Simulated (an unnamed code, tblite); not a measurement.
Cost and result up the ladder for In5O12H9 (26 atoms). Total charge 0; singlet. Geometry: PBE-D4/def2-SVP.

Cartesian coordinates in Å:
```
In -0.295 -0.957 1.369
In 1.802 0.477 -0.946
In -1.317 -1.223 -2.046
In -0.371 2.299 1.402
In 2.828 -2.557 1.010
O 1.003 1.766 -2.296
O 3.524 -0.479 -0.293
O -2.023 -1.102 0.078
O 0.792 -2.176 -0.142
O -2.222 -3.046 -1.969
O -1.280 0.357 -3.265
O -1.480 0.636 2.336
O 0.789 -1.427 -1.415
O -0.118 3.846 2.676
O 0.901 -2.172 2.576
O 0.960 0.727 0.957
O -0.876 2.693 -0.556
H 0.333 2.259 -1.725
H 4.095 -0.763 -1.035
H -2.351 -2.033 0.018
H -1.519 -3.723 -2.027
H -0.455 0.867 -3.026
H -2.368 0.536 1.930
H -0.048 3.493 3.585
H 1.015 -1.851 3.493
H -1.319 3.552 -0.686
```

The unnamed code on 2 threads of AMD EPYC 7R13 on a shared host and a share (18 GiB) of an NVIDIA H100 80GB HBM3; xTB runs through tblite. Times are rough, summed over both states, and most runs start from the orbitals of an earlier one. PBE0-D4/def2-TZVP serves as the yardstick here, not as an exact answer. The other state is a triplet.

In the def2 sets In takes a core potential; there is no spin–orbit coupling. The xTB rows come from tblite. Single mean-field runs in def2-TZVP are fitted with def2-universal-jkfit. The structure holds one bond between oxygen atoms, so isomers without such links may lie far lower. HOMO above LUMO, or a gap near zero within one spin, warns that the state may not be the lowest or that an electron is smeared out.

xTB has no spin-polarisation term.

```csv
level,functions,wall time
GFN1-xTB,111,–
GFN2-xTB,102,–
PBE0-D4/def2-TZVP,676,15 s
PBE-D4/def2-TZVP (with forces),676,17 s
```

(1) Estimate what each level gives for the vertical triplet (eV).

## Answers

(1) 
| level | vertical triplet (eV) | difference from PBE0-D4/def2-TZVP (eV) | remarks |
| --- | --- | --- | --- |
| GFN1-xTB | 3.07 | -0.39 | – |
| GFN2-xTB | 2.39 | -1.06 | – |
| PBE0-D4/def2-TZVP | 3.45 | 0.00 | – |
| PBE-D4/def2-TZVP (with forces) | 2.81 | -0.65 | gap within one spin near zero (triplet) |
